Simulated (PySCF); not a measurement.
**²⁹Si chemical shifts**

PySCF calculation with PBE0/pcSseg-1 with gauge-including orbitals and GFN2-xTB structure; one conformer, in vacuum, no relativistic terms, averaged over atoms made equivalent by symmetry, fast rotation or ring inversion.

Shieldings were converted by a linear fit to measured shifts: ²⁹Si: δ = 279.94 − 0.822σ (rms 8.9 ppm, 72 shifts, 25.8 ppm with the 6 outliers that the fit left out vs TMS, solution or neat liquid). Occasional misses reach two or three times the rms, and more in compound classes unlike the fitted ones.

Give the ²⁹Si shifts of `COCC([SiH3])[SiH3]`, `CC(C)(CN)CS[SiH3]`, `OCC[SiH2]C[SiH3]`, `C/C(=N\C[SiH3])C(F)(F)F`, `C[SiH2]O[SiH](C)C`.

## Answers


| compound | environment | δ (ppm) |
| --- | --- | --- |
| COCC([SiH3])[SiH3] | silicon bonded to C, 3 H (×2) | -67.6 |
| CC(C)(CN)CS[SiH3] | silicon bonded to S, 3 H | -51.3 |
| [OH:1][CH2:2][CH2:3][SiH2:4][CH2:5][SiH3:6] | Si4: silicon bonded to 2 C, 2 H | -47.5 |
| [OH:1][CH2:2][CH2:3][SiH2:4][CH2:5][SiH3:6] | Si6: silicon bonded to C, 3 H | -67.5 |
| C/C(=N\C[SiH3])C(F)(F)F | silicon bonded to C, 3 H | -66.2 |
| [CH3:1][SiH2:2][O:3][SiH:4]([CH3:5])[CH3:6] | Si4: silicon bonded to 2 C, O, H | -12.5 |
| [CH3:1][SiH2:2][O:3][SiH:4]([CH3:5])[CH3:6] | Si2: silicon bonded to C, O, 2 H | -27.6 |

Run times: 5 timed runs behind this (PBE0/pcSseg-1 NMR shielding; inputs of 17 to 23 atoms) took 21 s to 1.7 min of wall time each (median 43 s), on one thread of various Arm Neoverse and Intel Xeon processors. The hosts were shared with other jobs, which can slow a run.
